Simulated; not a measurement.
Ionisation ladder of radon, from Rn44+ to Rn65+. Each ion is in the ground configuration listed by NIST, and IE = E(next ion) - E(this ion). Method: non-relativistic Kohn-Sham, PBE, spin-polarised, spherical densities, point nucleus; open shells are filled with parallel spins first (spin-orbit coupling, left out, can overturn this in heavy ions); relativity is left out, which matters for an element this heavy; computed with a radial shooting solver on a logarithmic mesh with Libxc functionals.

species,configuration,"IE, Delta-SCF (eV)",-e(HOMO) (eV),HOMO,<r> HOMO (bohr),"IE, NIST (eV)",kind,error (eV)
Rn44+,[Kr] 4d6,2297.3,2265.4,4d down,0.347,2293,theory,+4.3
Rn45+,[Kr] 4d5,2377.9,2345.2,4d up,0.345,2357,theory,+20.9
Rn46+,[Kr] 4d4,2443.6,2410.7,4d up,0.343,2467,theory,-23.4
Rn47+,[Kr] 4d3,2509.7,2476.6,4d up,0.341,2535,theory,-25.3
Rn48+,[Kr] 4d2,2576.1,2542.9,4d up,0.339,2606,theory,-29.9
Rn49+,[Kr] 4d1,2642.7,2609.4,4d up,0.337,2674,theory,-31.3
Rn50+,[Kr],2898.0,2866.2,4p,0.349,2944,theory,-46.0
Rn51+,[Ar] 3d10 4s2 4p5,2961.3,2929.7,4p down,0.347,3010,theory,-48.7
Rn52+,[Ar] 3d10 4s2 4p4,3023.9,2992.7,4p down,0.346,3082,theory,-58.1
Rn53+,[Ar] 3d10 4s2 4p3,3105.0,3072.6,4p up,0.344,3149,theory,-44.0
Rn54+,[Ar] 3d10 4s2 4p2,3169.6,3137.4,4p up,0.343,3433,theory,-263.4
Rn55+,[Ar] 3d10 4s2 4p1,3233.3,3201.6,4p up,0.341,3510,theory,-276.7
Rn56+,[Ar] 3d10 4s2,3400.5,3369.5,4s,0.345,3699,theory,-298.5
Rn57+,[Ar] 3d10 4s1,3470.3,3439.1,4s up,0.344,3777,semi-emp.,-306.7
Rn58+,[Ar] 3d10,6193.9,6118.1,3d,0.148,6169,theory,+24.9
Rn59+,[Ar] 3d9,6346.0,6269.8,3d down,0.147,6318,theory,+28.0
Rn60+,[Ar] 3d8,6498.9,6422.3,3d down,0.146,6476,theory,+22.9
Rn61+,[Ar] 3d7,6652.4,6575.6,3d down,0.145,6646,theory,+6.4
Rn62+,[Ar] 3d6,6806.3,6729.3,3d down,0.144,6807,theory,-0.7
Rn63+,[Ar] 3d5,7005.8,6926.3,3d up,0.143,6964,theory,+41.8
Rn64+,[Ar] 3d4,7165.6,7085.5,3d up,0.142,7283,theory,-117.4
Rn65+,[Ar] 3d3,7326.0,7245.7,3d up,0.142,7450,theory,-124.0

Reference values: NIST Atomic Spectra Database (exp. = measured, semi-emp. = semi-empirical, theory = theoretical value adopted there). The ionisation energy per charge of the ion left behind rises most, in proportion, at Rn58+ ([Ar] 3d10), from 59.833 to 104.98 eV. Relativity is left out here, which matters for elements this heavy. Open shells are spherical and high-spin; term and fine-structure splittings are not resolved.

Run times: 23 timed runs behind this took 0.1 to 0.16 s of wall time each (median 0.13 s), on one thread (processor not recorded).
